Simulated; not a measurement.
Bh13+, 94 electrons, occupied as [Rn] 5f8. Calculated with a radial shooting solver on a logarithmic mesh with Libxc functionals: scalar-relativistic Kohn-Sham, PBE, spin-polarised, spherical densities, finite nucleus; open shells are filled with parallel spins first (spin-orbit coupling, left out, can overturn this in heavy ions); Fermi nuclear charge, rms radius 5.97 fm (estimated from 0.836 A^(1/3) + 0.57 fm).

Radial electron density D(r) = 4 pi r^2 rho(r):

| r (bohr) | D(r) (e/bohr) | spin D(r) |
|---|---|---|
| 0.001097 | 56.67 | -0.000103 |
| 0.001452 | 74.70 | -0.000133 |
| 0.001936 | 96.48 | -0.000166 |
| 0.002562 | 119.4 | -0.000197 |
| 0.003417 | 141.9 | -0.000224 |
| 0.004521 | 158.3 | -0.000243 |
| 0.005981 | 164.7 | -0.000268 |
| 0.007978 | 158.7 | -0.000343 |
| 0.01056 | 145.9 | -0.000556 |
| 0.01397 | 140.2 | -0.00103 |
| 0.01863 | 158.2 | -0.00181 |
| 0.02465 | 196.0 | -0.00250 |
| 0.03261 | 220.8 | -0.00117 |
| 0.04349 | 202.3 | 0.0124 |
| 0.05755 | 175.2 | 0.0820 |
| 0.07676 | 197.3 | 0.366 |
| 0.1016 | 217.1 | 1.14 |
| 0.1344 | 168.5 | 2.49 |
| 0.1792 | 147.6 | 3.41 |
| 0.2371 | 166.7 | 2.08 |
| 0.3138 | 112.6 | -0.00931 |
| 0.4185 | 65.50 | 2.62 |
| 0.5537 | 61.71 | 8.86 |
| 0.7326 | 41.60 | 9.91 |
| 0.9771 | 22.74 | 4.96 |
| 1.293 | 9.697 | 1.09 |
| 1.724 | 1.706 | 0.0624 |
| 2.282 | 0.09290 | -0.00103 |
| 3.019 | 0.001013 | -0.0000492 |

D(r) has 5 maxima, at r = 0.00603, 0.0334, 0.0968, 0.230, 0.479 bohr, and minima at 0.0133, 0.0594, 0.165, 0.472 bohr, inside which lie 1.79, 10.59, 30.18, 64.53 electrons.

Timing: the run behind this took 0.3 s on one thread (processor not recorded).
